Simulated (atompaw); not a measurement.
# How hard is this Sr (Z = 38) PAW (atompaw) potential?

strontium, PAW, made with atompaw 4.2.0.5 (PBE, scalar-relativistic). Core [Ar] 3d10, reference 4s2 4p6 4d0 5s2 5p0. Waves: 4s (bound): rc 1.75 bohr; 5s (bound): rc 3.00 bohr; 4p (bound): rc 2.70 bohr; 5p (bound, empty): rc 3.00 bohr; 4d (bound, empty): rc 3.00 bohr; 4d channel at 2.1 Ry: rc 2.25 bohr; 4f channel at 0.05 Ry: rc 3.00 bohr; 4f channel at 2.7 Ry: rc 3.00 bohr. Local part: ultrasoft scheme with l = 4 at 0.5 Ry, radius 2.05 bohr. Core correction: smooth core density matched at 1.60 bohr. Augmentation charge: sinc compensation charge, radius 2.80 bohr; PAW radius 3.00 bohr; waves and projectors: custom polynom2 7 10 vanderbiltortho.

The pseudo-atom Hamiltonian at the reference potential is diagonalised in spherical Bessel functions j_l(qr) that vanish at 20 bohr, with q² up to the cutoff. All-electron valence levels (Ry): 4s -3.0061, 5s -0.2592, 4p -1.6774, 5p -0.0944, 4d -0.0942.

**Question.** How do the lowest levels (Ry) of each channel move with the cutoff, and are there ghosts?

**Answer.**

```
cutoff (Ry)     s #1     s #2     p #1     p #2     d #1    f #1  Σ f·Δε (mRy)
          8  -2.9896  -0.2590  -1.6429  -0.0939  -0.0875  0.0906         240.4
         15  -3.0060  -0.2591  -1.6725  -0.0943  -0.0929  0.0906          29.4
         21  -3.0061  -0.2591  -1.6754  -0.0943  -0.0937  0.0906          12.3
         35  -3.0061  -0.2592  -1.6770  -0.0943  -0.0941  0.0906           2.4
         45  -3.0061  -0.2592  -1.6771  -0.0944  -0.0941  0.0906           1.6
         60  -3.0061  -0.2592  -1.6773  -0.0944  -0.0941  0.0906           0.6
        400  -3.0061  -0.2592  -1.6774  -0.0944  -0.0942  0.0906           0.0
```

Result: no extra level below or beside the all-electron valence levels (s, p, d, f tested); 10 mRy is reached at 25 Ry and 1 mRy at 50 Ry.

Timing: the atompaw run behind this took 7.8 s of wall time on one thread (processor not recorded).
